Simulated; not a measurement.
```yaml
crystal:
  periodic: [false, false, false]
  atoms:
    - {symbol: B, position_ang: [0.775877, 0.613335, 0.228327]}
    - {symbol: C, position_ang: [2.258896, 0.843915, 0.922060]}
    - {symbol: H, position_ang: [2.697920, 1.872347, 0.614162]}
    - {symbol: H, position_ang: [3.021796, 0.018342, 0.656196]}
    - {symbol: H, position_ang: [2.154723, 0.890818, 2.076980]}
    - {symbol: C, position_ang: [-0.458604, 1.716023, 0.404255]}
    - {symbol: H, position_ang: [-1.462279, 1.224987, 0.712229]}
    - {symbol: H, position_ang: [-0.663891, 2.254067, -0.604766]}
    - {symbol: H, position_ang: [-0.209492, 2.536557, 1.178982]}
    - {symbol: O, position_ang: [0.620079, -0.578906, -0.550621]}
    - {symbol: C, position_ang: [-0.648282, -0.975513, -1.228390]}
    - {symbol: C, position_ang: [-1.454413, -2.027366, -0.346851]}
    - {symbol: H, position_ang: [-1.301640, -0.045240, -1.457883]}
    - {symbol: H, position_ang: [-0.351770, -1.447956, -2.243622]}
    - {symbol: H, position_ang: [-2.398906, -2.390564, -0.906493]}
    - {symbol: H, position_ang: [-0.793485, -2.945873, -0.111636]}
    - {symbol: H, position_ang: [-1.786529, -1.558972, 0.657082]}
basis:
  gaussian: {orbitals: def2-TZVP}
hamiltonian: {xc: {name: RPBE}}
scf: {lower_state_search: light}
output: {forces: true}
```

```sh
$ dft run in.yaml --threads 4 --pin off --events-out ev --progress --plain --max-ram 4787MiB
```

Output, abridged:

```
Functional definition: RPBE
1524 factors; their error is unknown
mean field evaluation 1: about -7035.3524 eV, gradient 9.2e1 eV
mean field evaluation 2: about -6999.0826 eV, gradient 1.5e2 eV
mean field evaluation 4: about -7054.4901 eV, gradient 1.3e1 eV
mean field evaluation 8: about -7054.8309 eV, gradient 3.3e-1 eV
mean field evaluation 16: about -7054.7803 eV, gradient 1.1e-3 eV
mean field -7054.78030351 eV, -259.2583942522 hartree, gradient 3.6e-5 eV, S^2 0.000000; 0 other end points of the search recorded, 0 dependent functions left out
reference -7054.78035936 eV, -259.2583963045 hartree; 24, 24 occupied and 228, 228 virtual orbitals, 1524 factors
Total energy: -7054.78035936 eV, -259.2583963045 hartree
Atom 0 at     0.775877     0.613335     0.228327 Å, force    -0.233478    -0.388601    -0.361751 eV/Å
Atom 1 at     2.258896     0.843915     0.922060 Å, force     0.144164     0.047404     0.115023 eV/Å
Atom 2 at     2.697920     1.872347     0.614162 Å, force    -0.561081    -1.349116     0.378335 eV/Å
Atom 3 at     3.021796     0.018342     0.656196 Å, force    -1.002970     1.113892     0.364422 eV/Å
Atom 4 at     2.154723     0.890818     2.076980 Å, force     0.138775    -0.084714    -1.497187 eV/Å
Atom 5 at    -0.458604     1.716023     0.404255 Å, force    -0.217290     0.222717    -0.038679 eV/Å
Atom 6 at    -1.462279     1.224987     0.712229 Å, force     1.334460     0.667737    -0.381945 eV/Å
Atom 7 at    -0.663891     2.254067    -0.604766 Å, force     0.270121    -0.680299     1.317720 eV/Å
Atom 8 at    -0.209492     2.536557     1.178982 Å, force    -0.334028    -1.097978    -1.027819 eV/Å
Atom 9 at     0.620079    -0.578906    -0.550621 Å, force    -0.679568     1.022902     0.405418 eV/Å
Atom 10 at    -0.648282    -0.975513    -1.228390 Å, force    -0.338789     0.143170    -0.254094 eV/Å
Atom 11 at    -1.454413    -2.027366    -0.346851 Å, force     0.014301    -0.131864     0.198369 eV/Å
Atom 12 at    -1.301640    -0.045240    -1.457883 Å, force     0.900192    -1.250264     0.368214 eV/Å
Atom 13 at    -0.351770    -1.447956    -2.243622 Å, force    -0.272445     0.621935     1.430921 eV/Å
Atom 14 at    -2.398906    -2.390564    -0.906493 Å, force     1.263493     0.516479     0.682013 eV/Å
Atom 15 at    -0.793485    -2.945873    -0.111636 Å, force    -0.874488     1.234343    -0.336386 eV/Å
Atom 16 at    -1.786529    -1.558972     0.657082 Å, force     0.448631    -0.607744    -1.362575 eV/Å
Dipole moment:    -0.277792    -0.013881    -0.077650 e Å
```

Hardware: 4 threads of Arm Neoverse V2 on a shared host. Wall time 3.1 s.
